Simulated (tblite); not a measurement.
Parent: `[CH3:1][CH2:2][c:3]1[n:4][o:5][cH:6][c:7]1[O:8][SiH3:9]` with C1–C2–C3–N4 -115°, C6–C7–O8–Si9 -1°, C5H9NO2Si.

Computed geometry: GFN2-xTB, gas phase. One conformer each, not checked by frequencies here.

```
coordinate of the parent    value
                   C1–C2  1.529 Å
                   C2–C3  1.486 Å
                   C3–N4  1.305 Å
                   N4–O5  1.351 Å
                   O5–C6  1.342 Å
                   C6–C7  1.365 Å
                   C7–O8  1.337 Å
                  O8–Si9  1.631 Å
                   C3–C7  1.431 Å
                C1–C2–C3   110.8°
                C2–C3–N4   123.2°
                C2–C3–C7   127.3°
                N4–C3–C7   109.5°
                C3–N4–O5   108.3°
                N4–O5–C6   109.2°
                O5–C6–C7   109.2°
                C6–C7–O8   130.5°
                C3–C7–C6   103.8°
                C3–C7–O8   125.7°
               C7–O8–Si9   131.5°
```

Problem. How does the shared frame change in `[CH3:1][CH2:2][O:3][c:4]1[n:5][o:6][cH:7][c:8]1[O:9][SiH3:10]` with C1–C2–O3–C4 73°, C2–O3–C4–N5 3°, C7–C8–O9–Si10 -178°, C5H9NO3Si? Atoms pair as C3 = C4, N4 = N5, O5 = O6, C6 = C7, C7 = C8, O8 = O9, Si9 = Si10 (parent first).

Solution. 
```tsv
parent	relative	value in the relative	change
C3–N4	C4–N5	1.307 Å	+0.002
N4–O5	N5–O6	1.360 Å	+0.009
O5–C6	O6–C7	1.345 Å	+0.003
C6–C7	C7–C8	1.362 Å	-0.003
C7–O8	C8–O9	1.330 Å	-0.007
O8–Si9	O9–Si10	1.640 Å	+0.009
C3–C7	C4–C8	1.433 Å	+0.002
N4–C3–C7	N5–C4–C8	110.7°	+1.2
C3–N4–O5	C4–N5–O6	107.0°	-1.3
N4–O5–C6	N5–O6–C7	109.5°	+0.3
O5–C6–C7	O6–C7–C8	109.6°	+0.4
C6–C7–O8	C7–C8–O9	129.8°	-0.7
C3–C7–C6	C4–C8–C7	103.2°	-0.6
C3–C7–O8	C4–C8–O9	127.0°	+1.3
C7–O8–Si9	C8–O9–Si10	128.4°	-3.1
```

Of the parent's bonds, N4–O5 and O8–Si9 change most and about equally (+0.009 Å). Bonds of the relative outside the shared frame: C1–C2 1.522, C2–O3 1.425, O3–C4 1.328 Å. Point group C1 → C1.

Problem. How does the shared frame change in `[CH3:1][C:2](=[O:3])[c:4]1[n:5][o:6][cH:7][c:8]1[O:9][SiH3:10]` with C1–C2–C4–N5 0°, C7–C8–O9–Si10 0°, C5H7NO3Si? Atoms pair as C1 = C1, C2 = C2, C3 = C4, N4 = N5, O5 = O6, C6 = C7, C7 = C8, O8 = O9, Si9 = Si10 (parent first).

Solution. 
| parent | relative | value in the relative | change |
| --- | --- | --- | --- |
| C1–C2 | C1–C2 | 1.501 Å | -0.028 |
| C2–C3 | C2–C4 | 1.480 Å | -0.006 |
| C3–N4 | C4–N5 | 1.314 Å | +0.009 |
| N4–O5 | N5–O6 | 1.336 Å | -0.015 |
| O5–C6 | O6–C7 | 1.341 Å | -0.001 |
| C6–C7 | C7–C8 | 1.372 Å | +0.007 |
| C7–O8 | C8–O9 | 1.321 Å | -0.016 |
| O8–Si9 | O9–Si10 | 1.635 Å | +0.004 |
| C3–C7 | C4–C8 | 1.434 Å | +0.003 |
| C1–C2–C3 | C1–C2–C4 | 114.0° | +3.2 |
| C2–C3–N4 | C2–C4–N5 | 122.5° | -0.7 |
| C2–C3–C7 | C2–C4–C8 | 128.0° | +0.7 |
| N4–C3–C7 | N5–C4–C8 | 109.5° | 0.0 |
| C3–N4–O5 | C4–N5–O6 | 108.2° | -0.1 |
| N4–O5–C6 | N5–O6–C7 | 109.7° | +0.5 |
| O5–C6–C7 | O6–C7–C8 | 109.3° | +0.1 |
| C6–C7–O8 | C7–C8–O9 | 130.3° | -0.2 |
| C3–C7–C6 | C4–C8–C7 | 103.2° | -0.6 |
| C3–C7–O8 | C4–C8–O9 | 126.4° | +0.7 |
| C7–O8–Si9 | C8–O9–Si10 | 132.8° | +1.3 |

Of the parent's bonds, C1–C2 changes most (-0.028 Å). Bonds of the relative outside the shared frame: C2=O3 1.206 Å. Point group C1 → Cs.

Problem. How does the shared frame change in `[CH3:1][O:2][CH2:3][c:4]1[n:5][o:6][cH:7][c:8]1[O:9][SiH3:10]` with C1–O2–C3–C4 74°, O2–C3–C4–N5 -69°, C7–C8–O9–Si10 3°, C5H9NO3Si? Atoms pair as C2 = C3, C3 = C4, N4 = N5, O5 = O6, C6 = C7, C7 = C8, O8 = O9, Si9 = Si10 (parent first).

Solution. 
```tsv
parent	relative	value in the relative	change
C2–C3	C3–C4	1.497 Å	+0.011
C3–N4	C4–N5	1.307 Å	+0.002
N4–O5	N5–O6	1.349 Å	-0.002
O5–C6	O6–C7	1.341 Å	-0.001
C6–C7	C7–C8	1.367 Å	+0.002
C7–O8	C8–O9	1.332 Å	-0.005
O8–Si9	O9–Si10	1.634 Å	+0.003
C3–C7	C4–C8	1.430 Å	-0.001
C2–C3–N4	C3–C4–N5	123.9°	+0.7
C2–C3–C7	C3–C4–C8	126.5°	-0.8
N4–C3–C7	N5–C4–C8	109.6°	+0.1
C3–N4–O5	C4–N5–O6	108.1°	-0.2
N4–O5–C6	N5–O6–C7	109.3°	+0.1
O5–C6–C7	O6–C7–C8	109.2°	0.0
C6–C7–O8	C7–C8–O9	130.9°	+0.4
C3–C7–C6	C4–C8–C7	103.7°	-0.1
C3–C7–O8	C4–C8–O9	125.4°	-0.3
C7–O8–Si9	C8–O9–Si10	131.4°	-0.1
```

Of the parent's bonds, C2–C3 changes most (+0.011 Å). Bonds of the relative outside the shared frame: C1–O2 1.409, O2–C3 1.407 Å. Point group C1 → C1.

Timing: 4 timed runs behind this (GFN2-xTB geometry optimisation; inputs of 17 to 19 atoms) needed 0.72 to 2.4 s of wall time each, on one thread of Arm Neoverse N1. The hosts were shared with other jobs, which can slow a run.
